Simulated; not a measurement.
Reactions of C2H4ClFOSi (`FC(Cl)[SiH]1CO1`).

Gas-phase electronic energies from the program, PBE0-D4/def2-TZVP geometries. CCSD(T)/CBS adds triple-zeta CCSD(T) − MP2 to the extrapolated MP2 energy (def2 sets, frozen cores). This one scheme is used for every species. Elements past krypton have def2 core potentials. For Br, Sn outer-core shells are correlated without core-valence functions, which leaves a few kJ/mol of doubt a bond. Scalar relativity is left out up to krypton. One conformer a species, not always the lowest.

```csv
reaction,CCSD/CBS(def2) (kJ/mol),CCSD(T)/CBS(def2) (kJ/mol)
`F[C@H](Cl)[Si@@H]1CO1` + `O[SiH3]` → `O[SiH2][SiH]1CO1` + `FCCl`,-23,-23
`F[C@H](Cl)[Si@@H]1CO1` + H–F → `F[SiH]1CO1` + `FCCl`,-171,-166
`F[C@H](Cl)[Si@@H]1CO1` + `C=CBr` → `Br[SiH]1CO1` + `C=CC(F)Cl`,-161,-159
`F[C@H](Cl)[Si@@H]1CO1` + `N[SiH3]` → `[SiH3]N[SiH]1CO1` + `FCCl`,-112,-109
`F[C@H](Cl)[Si@@H]1CO1` + HCl → `Cl[SiH]1CO1` + `FCCl`,-130,-127
`F[C@H](Cl)[Si@@H]1CO1` + `CB(C)O` → `CB(O)[SiH]1CO1` + `CC(F)Cl`,16,15
`F[C@H](Cl)[Si@@H]1CO1` + `F[CH2][SnH3]` → `[SnH3][SiH]1CO1` + `FCC(F)Cl`,-74,-73
`F[C@H](Cl)[Si@@H]1CO1` + `O[SiH2][AlH][Cl]` → `[Cl][AlH][SiH]1CO1` + `O[SiH2]C(F)Cl`,-27,-28
`F[C@H](Cl)[Si@@H]1CO1` + `C[SiH2]N[SiH3]` → `[SiH3]N[SiH]1CO1` + `C[SiH2]C(F)Cl`,-35,-35
```

Largest T1 diagnostic: 0.015, for `CB(O)[SiH]1CO1`.

Wall times of runs on species here (2 to 13 atoms): PBE0-D4/def2-TZVP relaxation (23 runs), 0.65 to 84 s each; PBE0-D4/def2-TZVP vibrational analysis (20 runs), 1.2 s to 4.4 min each. They ran on 2 to 4 threads of various AMD EPYC, Arm Neoverse and Intel Xeon processors (where recorded). Some hosts were shared with other jobs. The program was a development build.
